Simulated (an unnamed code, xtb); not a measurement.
One start, two levels: C2H10Ge2 (intended: SMILES [CH3][GeH2][CH2][GeH3]), torsions set: C1-Ge2-C3-Ge4 = 120 deg, H5-C1-Ge2-C3 = 180 deg, Ge2-C3-Ge4-H12 = 60 deg.

```xyz
14

C      1.6499     1.0497     1.2800
Ge     0.1986     1.0770    -0.0143
C      0.0745    -0.6469    -0.9068
Ge    -1.6784    -1.4258    -0.5863
H      1.7151     2.0350     1.7850
H      2.6053     0.8367     0.7583
H      1.4557     0.2605     2.0349
H      0.4585     2.1875    -1.0636
H     -1.1338     1.3635     0.7233
H      0.8557    -1.3246    -0.5058
H      0.2265    -0.5113    -1.9972
H     -2.7755    -0.4819    -1.1405
H     -1.8827    -1.6232     0.9373
H     -1.7694    -2.7962    -1.3045
```
Charge 0, spin multiplicity 1.

With GFN2-xTB (xtb) the first stationary point (minimum) lies 22.59 kJ/mol below the start; the intended bonds are there; point group C1.

Task: What does PBE0/def2-TZVP, restricted (unnamed code) give from the same start?

Result: The same connectivity: the first stationary point (first-order saddle, 42i cm⁻¹; C1) lies 5.79 kJ/mol below the start; after following the imaginary mode down by a further 3.25 kJ/mol, the intended bonds are there; point group Cs.
Bond lengths (Å): C1–Ge2 1.956, C1–H5 1.091, C1–H6 1.091, C1–H7 1.091, Ge2–C3 1.959, Ge2–H8 1.544, Ge2–H9 1.544, C3–Ge4 1.955, C3–H10 1.093, C3–H11 1.093, Ge4–H12 1.539, Ge4–H13 1.539, Ge4–H14 1.541; angles (°): Ge2–C1–H5 110.4, Ge2–C1–H6 110.3, Ge2–C1–H7 110.3, H5–C1–H6 108.5, H5–C1–H7 108.5, H6–C1–H7 108.6, C1–Ge2–C3 111.0, C1–Ge2–H8 109.8, C1–Ge2–H9 109.8, C3–Ge2–H8 109.1, C3–Ge2–H9 109.1, H8–Ge2–H9 108.0, Ge2–C3–Ge4 114.6, Ge2–C3–H10 108.8 (the first ones only).  Bonds are judged by distance (1.2 times the sum of covalent radii, 1.32 for bridging hydrogen, 1.5 where pieces are held stiffly; atoms across a flat four-ring of two O, N, S or halogen bridges, and doubly bridged s-block atoms, are not joined).
